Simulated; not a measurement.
Th IV, 87 electrons, occupied as [Rn] 5f1. Calculated with a radial shooting solver on a logarithmic mesh with Libxc functionals: scalar-relativistic Kohn-Sham, r2SCAN, spin-polarised, spherical densities, finite nucleus; open shells are filled with parallel spins first (spin-orbit coupling, left out, can overturn this in heavy ions); meta-GGA in the generalised Kohn-Sham scheme; Fermi nuclear charge, rms radius 5.7848 fm.

Unscreened Slater integrals over Kohn-Sham orbitals (hartree). They are taken over the spin-up orbitals. Empty in this configuration: 6d.

integral,value
"F0(5f,5f)",0.58203
"F2(5f,5f)",0.28550
"F4(5f,5f)",0.18395
"F6(5f,5f)",0.13403
"F0(5f,6p)",0.51695
"F2(5f,6p)",0.24713
"G2(5f,6p)",0.18766
"G4(5f,6p)",0.13516
"F0(5f,6s)",0.57716
"G3(5f,6s)",0.20020
"F0(5f,5d)",0.70725
"F2(5f,5d)",0.31472
"F4(5f,5d)",0.19641
"G1(5f,5d)",0.35718
"G3(5f,5d)",0.21858
"G5(5f,5d)",0.15512
"F0(5f,6d)",0.40628
"F2(5f,6d)",0.15942
"F4(5f,6d)",0.092008
"G1(5f,6d)",0.11332
"G3(5f,6d)",0.083130
"G5(5f,6d)",0.062215
"F0(6p,6p)",0.48237
"F2(6p,6p)",0.26543
"F0(6p,6s)",0.52205
"G1(6p,6s)",0.33095
"F0(6p,5d)",0.58578
"F2(6p,5d)",0.19808
"G1(6p,5d)",0.061337
"G3(6p,5d)",0.057925
"F0(6p,6d)",0.39270
"F2(6p,6d)",0.19258
"G1(6p,6d)",0.21001
"G3(6p,6d)",0.13335
"F0(6s,6s)",0.57928
"F0(6s,5d)",0.68156
"G2(6s,5d)",0.12047
"F0(6s,6d)",0.40969
"G2(6s,6d)",0.10818
"F0(5d,5d)",0.96381
"F2(5d,5d)",0.51104
"F4(5d,5d)",0.34732
"F0(5d,6d)",0.43753
"F2(5d,6d)",0.10348
"F4(5d,6d)",0.045657
"G0(5d,6d)",0.019999
"G2(5d,6d)",0.026166
"G4(5d,6d)",0.022359
"F0(6d,6d)",0.34443
"F2(6d,6d)",0.18606
"F4(6d,6d)",0.12571

Derived for the open shells (J is the average intra-shell exchange parameter used in DFT+U). 5f: F4/F2 = 0.644, F6/F2 = 0.469, J = (286 F2 + 195 F4 + 250 F6)/6435 = 0.02347 hartree.

Run time: the calculation behind this took 0.22 s of wall time on one thread (processor not recorded).
